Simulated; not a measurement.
Program: an electronic-structure code. Geometries: PBE0-D4/def2-TZVP. ΔE: electronic, gas phase. CBS: MP2 limit from def2 TZ/QZ plus the TZ coupled-cluster correction, frozen cores. This one scheme is used for every species. DFT in def2-TZVPP. B3LYP here is the variant with VWN-RPA as its local correlation; programs differ in this. def2 core potentials past Kr. For Sn outer-core shells are correlated without core-valence functions, which leaves a few kJ/mol of doubt a bond. Each species was taken in one conformer, which may not be the lowest.

Consider the ligand exchange at the Sn–C bond: `[F][SnH2][C](F)(F)F` + `OC(F)(F)F` → `[F][SnH2][O]C(F)(F)F` + `FC(F)F`.

```csv
level,ΔE (kJ/mol)
PBE-D4,-79.0
r2SCAN-D4,-89.8
B3LYP-D4,-90.8
SCS-MP2/def2-TZVPP,-102.2
```

(1) What does CCSD(T)/CBS give? (Estimate.)

Largest T1 diagnostic among the species: 0.014.

## Answers

(1) The program gave: -97.2 kJ/mol. The listed levels differ from it by 18.2, 7.4, 6.4, -5.0 kJ/mol.

In def2-TZVPP, CCSD(T) changes the Hartree–Fock value by +16.0 kJ/mol (the triples alone add +1.7 kJ/mol) and MP2 changes it by +11.9 kJ/mol. From PBE to PBE0 (25 % exact exchange), in def2-TZVPP and without D4, ΔE moves by −6.8 kJ/mol.

CCSD(T)/CBS has its own doubt, a few kJ/mol and more with outer-core shells, so smaller differences from it don't rank the levels.

Wall times of runs on species here (5 to 9 atoms): PBE-D4/def2-TZVPP single point (4 runs), 0.65 to 4.3 s each on 2 to 4 threads; PBE0-D4/def2-TZVP vibrational analysis (3 runs), 11 to 60 s each on 2 to 4 threads, plus one NVIDIA H100 GPU for one of the runs. They ran on AMD EPYC 7R13 or Arm Neoverse V2 (where recorded). Some hosts and some GPUs were shared with other jobs. The program was a development build.
